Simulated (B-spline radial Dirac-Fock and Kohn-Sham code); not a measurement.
## Scattering functions of Th³⁸⁺

System: Th³⁸⁺ in the configuration 1s2 2s2 2p6 3s2 3p6 3d10 4s2 4p6 4d10 4f6.

Method: relativistic Hartree-Fock (Dirac-Fock) wave functions, averaged over the configuration. Computed with a B-spline atomic structure program. f₀ is the Fourier transform of the spherical electron density, S the Waller-Hartree incoherent function, and s = sin θ/λ. The electron scattering factor follows from the Mott-Bethe formula f_e = 0.023934 Å⁻¹·(Z − f₀)/s².

| s (Å⁻¹) | f₀ | S | f_e (Å) |
| --- | --- | --- | --- |
| 0 | 52.000 | 0.000 | – |
| 0.05 | 51.935 | 0.049 | 364.422 |
| 0.06 | 51.906 | 0.070 | 253.262 |
| 0.07 | 51.872 | 0.095 | 186.235 |
| 0.09 | 51.789 | 0.157 | 112.907 |
| 0.11 | 51.685 | 0.234 | 75.788 |
| 0.13 | 51.561 | 0.326 | 54.438 |
| 0.17 | 51.252 | 0.554 | 32.089 |
| 0.2 | 50.970 | 0.763 | 23.354 |
| 0.25 | 50.403 | 1.177 | 15.163 |
| 0.31 | 49.576 | 1.779 | 10.068 |
| 0.38 | 48.422 | 2.607 | 6.892 |
| 0.47 | 46.677 | 3.837 | 4.694 |
| 0.57 | 44.460 | 5.366 | 3.355 |
| 0.71 | 41.018 | 7.673 | 2.326 |
| 0.87 | 36.871 | 10.372 | 1.680 |
| 1.07 | 31.812 | 13.620 | 1.216 |
| 1.32 | 26.282 | 17.315 | 0.875 |
| 1.63 | 21.141 | 21.340 | 0.620 |
| 2 | 17.265 | 25.495 | 0.435 |
| 2.46 | 14.466 | 29.788 | 0.299 |
| 3.03 | 12.008 | 33.852 | 0.203 |
| 3.73 | 9.334 | 37.417 | 0.139 |

f₀ starts at the number of electrons, 52, and has fallen to half at s ≈ 1.34 Å⁻¹. The sum of ⟨r²⟩ over the electrons is 3.548 bohr². For an ion f_e diverges as s goes to zero, because of the net charge.
